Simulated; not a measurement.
Values are calculated unless marked as measured or tabulated.
Lr2+, 101 electrons, occupied as [Rn] 5f14 7s(up 0.5, down 0.5) (fractional occupations, a model configuration). Code: a radial shooting solver on a logarithmic mesh with Libxc functionals. Model: non-relativistic Kohn-Sham, r2SCAN, spin-polarised, spherical densities, point nucleus; meta-GGA in the generalised Kohn-Sham scheme; relativity is left out, which matters for an element this heavy.

X-ray form factor f0, the Fourier transform of the density (f0(0) = 101):

| sin(theta)/lambda (1/angstrom) | f0 (electrons) |
|---|---|
| 0.05 | 99.870 |
| 0.1 | 96.878 |
| 0.15 | 92.782 |
| 0.2 | 88.138 |
| 0.25 | 83.275 |
| 0.3 | 78.438 |
| 0.4 | 69.518 |
| 0.5 | 61.993 |
| 0.6 | 55.731 |
| 0.8 | 46.060 |
| 1 | 39.220 |
| 1.25 | 33.088 |
| 1.5 | 28.157 |
| 2 | 20.134 |

The run behind this took 0.29 s on one thread (processor not recorded).
